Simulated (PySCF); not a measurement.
From one molecule to another.

First species: C5H12N2.
InChI=1S/C5H12N2/c1-2-6-7-5-3-4-5/h5-7H,2-4H2,1H3

Second species: 1,2-dimethylpyrazolidine, C₅H₁₂N₂.
Structure used (GFN2-xTB), in Å, numbered top down from 1:
```
atom  x, y, z in Å
C1    -0.772   -1.860    0.518
N2    -0.152   -0.897   -0.370
C3    -1.076    0.137   -0.846
C4    -0.883    1.356    0.081
C5     0.325    0.942    0.946
N6     0.912   -0.228    0.293
C7     1.960    0.102   -0.654
H8     0.016   -2.473    0.949
H9    -1.350   -1.405    1.333
H10   -1.433   -2.494   -0.072
H11   -2.098   -0.240   -0.840
H12   -0.808    0.385   -1.877
H13   -1.765    1.539    0.694
H14   -0.672    2.257   -0.493
H15    1.065    1.734    1.050
H16    0.000    0.641    1.946
H17    1.652    0.829   -1.416
H18    2.261   -0.819   -1.149
H19    2.808    0.503   -0.102
```

Levels: PBE0/def2-SVPD for HOMO energy, LUMO energy, HOMO–LUMO gap and static isotropic polarisability; TDDFT PBE0/def2-SVPD for lowest singlet excitation; TDA PBE0/def2-SVPD for lowest triplet excitation (Tamm–Dancoff). Geometries: GFN2-xTB. All species are isolated and taken at one optimised geometry, non-relativistic unless stated; the electronic structure was computed with PySCF and density fitting.

The conformers computed, where there is a choice (atom-mapped SMILES and torsion angles):
- `[CH3:1][CH2:2][NH:3][NH:4][CH:5]1[CH2:6][CH2:7]1`: C1–C2–N3–N4 68°, C2–N3–N4–C5 -159°, N3–N4–C5–C6 -88°

The conformers of `CN1CCCN1C` aren't listed.

Values for the first species:

* HOMO energy: -6.14 eV
* LUMO energy: 0.70 eV
* HOMO–LUMO gap: 6.84 eV
* Lowest singlet excitation: 5.59 eV
* Lowest triplet excitation (Tamm–Dancoff): 5.35 eV
* Static isotropic polarisability: 78.5 au

**Question.** Estimate the same properties for the second species, and the change in each.

**Answer.** 
```csv
property,first,second,second less first
HOMO energy,-6.14 eV,-6.18 eV,-0.04 eV
LUMO energy,0.70 eV,0.64 eV,-0.06 eV
HOMO–LUMO gap,6.84 eV,6.82 eV,-0.02 eV
lowest singlet excitation,5.59 eV,5.71 eV,+0.12 eV
lowest triplet excitation (Tamm–Dancoff),5.35 eV,5.63 eV,+0.28 eV
static isotropic polarisability,78.5 au,75.0 au,-3.5 au
```

On the first: The polarisability is 11.63 Å³ as a volume (1 au = 0.148185 Å³), or 1.40 au for each of the 56 electrons. The principal polarisabilities are 68.2, 73.5 and 93.7 au; their mean is the isotropic value.

On the second: In wavenumbers S1 is 46100 cm⁻¹ (1 eV = 8065.54 cm⁻¹). The polarisability is 11.11 Å³ as a volume (1 au = 0.148185 Å³), or 1.34 au for each of the 56 electrons.

Of two timed runs behind this (TDDFT PBE0/def2-SVPD; inputs of 19 atoms), the shorter took 50 s of wall time and the longer 96 s, on one thread (processor not recorded).
